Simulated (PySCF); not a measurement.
C4H5Si, charge +1, singlet, at a GFN2-xTB geometry (a state made from the parent by changing its charge); REVPBE/STO-3G (PySCF).

PySCF was given this input:
```python
from pyscf import gto, scf, dft

mol = gto.M(
    atom='''
C    -0.587223   -1.342331   -0.016655
C     0.724839   -1.115559   -0.214029
Si    1.004106    0.745844   -0.102624
C    -0.829713    1.037659    0.224748
C    -1.438904   -0.162664    0.223734
H    -1.031313   -2.325599   -0.026554
H     1.442158   -1.897727   -0.398608
H     2.163140    1.606766   -0.221082
H    -1.348344    1.967412    0.389020
H    -2.497121   -0.295300    0.387175
''',
    basis='sto-3g',
    charge=1,
    spin=0,
    verbose=4,
)

mf = dft.RKS(mol)
mf.xc = 'revpbe'
mf.grids.atom_grid = (99, 590)
mf.grids.prune = None
mf.kernel()
```

The log (banner, timings and long lists left out):

```
PySCF version 2.14.0

[INPUT] verbose = 4
[INPUT] num. atoms = 10
[INPUT] num. electrons = 42
[INPUT] charge = 1
[INPUT] spin (= nelec alpha-beta = 2S) = 0
[INPUT] symmetry False subgroup None
[INPUT] Mole.unit = angstrom
[INPUT] Symbol           X                Y                Z      unit          X                Y                Z       unit  Magmom
[INPUT]  1 C     -0.587223000000  -1.342331000000  -0.016655000000 AA   -1.109690644045  -2.536637958514  -0.031473388605 Bohr   0.0
[INPUT]  2 C      0.724839000000  -1.115559000000  -0.214029000000 AA    1.369747194404  -2.108100985794  -0.404456192715 Bohr   0.0
[INPUT]  3 Si     1.004106000000   0.745844000000  -0.102624000000 AA    1.897485340033   1.409440891650  -0.193931253807 Bohr   0.0
[INPUT]  4 C     -0.829713000000   1.037659000000   0.224748000000 AA   -1.567930331991   1.960891320690   0.424712167044 Bohr   0.0
[INPUT]  5 C     -1.438904000000  -0.162664000000   0.223734000000 AA   -2.719134479541  -0.307390410326   0.422795984753 Bohr   0.0
[INPUT]  6 H     -1.031313000000  -2.325599000000  -0.026554000000 AA   -1.948899118704  -4.394745185562  -0.050179787512 Bohr   0.0
[INPUT]  7 H      1.442158000000  -1.897727000000  -0.398608000000 AA    2.725283648351  -3.586184289192  -0.753259951061 Bohr   0.0
[INPUT]  8 H      2.163140000000   1.606766000000  -0.221082000000 AA    4.087742169092   3.036347686263  -0.417784431071 Bohr   0.0
[INPUT]  9 H     -1.348344000000   1.967412000000   0.389020000000 AA   -2.548000881701   3.717869854183   0.735141256978 Bohr   0.0
[INPUT] 10 H     -2.497121000000  -0.295300000000   0.387175000000 AA   -4.718874789900  -0.558036124584   0.731654712278 Bohr   0.0

nuclear repulsion = 190.895545626079
number of shells = 22
number of NR pGTOs = 102
number of NR cGTOs = 34
basis = sto-3g
ecp = {}

******** <class 'pyscf.dft.rks.RKS'> ********
method = RKS
initial guess = minao
damping factor = 0
level_shift factor = 0
DIIS = <class 'pyscf.scf.diis.CDIIS'>
diis_start_cycle = 1
diis_space = 8
diis_damp = 0
SCF conv_tol = 1e-09
SCF conv_tol_grad = None
SCF max_cycles = 50
direct_scf = True
direct_scf_tol = 1e-13
XC library pyscf.dft.libxc version 7.1.2
    S. Lehtola, C. Steigemann, M. J. T. Oliveira, and M. A. L. Marques,  SoftwareX 7, 1–5 (2018)
XC functionals = revpbe
    Y. Zhang and W. Yang,  Phys. Rev. Lett. 80, 890 (1998)
    J. P. Perdew, K. Burke, and M. Ernzerhof,  Phys. Rev. Lett. 77, 3865 (1996)
    J. P. Perdew, K. Burke, and M. Ernzerhof,  Phys. Rev. Lett. 78, 1396 (1997)
radial grids:
    Treutler-Ahlrichs [JCP 102, 346 (1995); DOI:10.1063/1.469408] (M4) radial grids

becke partition: Becke, JCP 88, 2547 (1988); DOI:10.1063/1.454033
pruning grids: None
grids dens level: 3
symmetrized grids: False
atomic radii adjust function: <function treutler_atomic_radii_adjust>
User specified grid scheme (99, 590)
small_rho_cutoff = 0
Set gradient conv threshold to 3.16228e-05
Initial guess from minao.
tot grids = 584104
init E= -439.903967157676
  HOMO = -0.250821923815815  LUMO = -0.13651634640562  gap/eV = 3.11041
cycle= 1 E= -439.238162278512  delta_E= 0.666  |g|= 0.376  |ddm|= 4.37
  HOMO = -0.355678573303959  LUMO = -0.309832547613613  gap/eV = 1.24753
cycle= 2 E= -438.50339613811  delta_E= 0.735  |g|= 1.11  |ddm|= 3.24
  HOMO = -0.384321686476884  LUMO = -0.307066130757328  gap/eV = 2.10223
cycle= 3 E= -439.287926585554  delta_E= -0.785  |g|= 0.153  |ddm|= 3.09
  HOMO = -0.361702779386222  LUMO = -0.306055767443137  gap/eV = 1.51423
cycle= 4 E= -439.295892504375  delta_E= -0.00797  |g|= 0.114  |ddm|= 0.294
  HOMO = -0.360565701777248  LUMO = -0.310977036391285  gap/eV = 1.34938
cycle= 5 E= -439.298257272945  delta_E= -0.00236  |g|= 0.0663  |ddm|= 0.18
  HOMO = -0.360799636312359  LUMO = -0.318850280634689  gap/eV = 1.14150
cycle= 6 E= -439.300063151574  delta_E= -0.00181  |g|= 0.00764  |ddm|= 0.113
  HOMO = -0.360357703131825  LUMO = -0.317828056756857  gap/eV = 1.15729
cycle= 7 E= -439.300088384109  delta_E= -2.52e-05  |g|= 0.000278  |ddm|= 0.0126
  HOMO = -0.360389738068173  LUMO = -0.317863786564969  gap/eV = 1.15719
cycle= 8 E= -439.300088411811  delta_E= -2.77e-08  |g|= 0.000102  |ddm|= 0.000726
  HOMO = -0.360393277948933  LUMO = -0.317850269538721  gap/eV = 1.15765
cycle= 9 E= -439.300088418388  delta_E= -6.58e-09  |g|= 6.88e-06  |ddm|= 0.000256
  HOMO = -0.36039316989092  LUMO = -0.317850859389791  gap/eV = 1.15764
cycle= 10 E= -439.300088418408  delta_E= -1.97e-11  |g|= 3.53e-06  |ddm|= 1.5e-05
  HOMO = -0.360392935912792  LUMO = -0.317851039218732  gap/eV = 1.15762
Extra cycle  E= -439.300088418365  delta_E= 4.25e-11  |g|= 1.17e-05  |ddm|= 2.66e-05
converged SCF energy = -439.300088418365
```
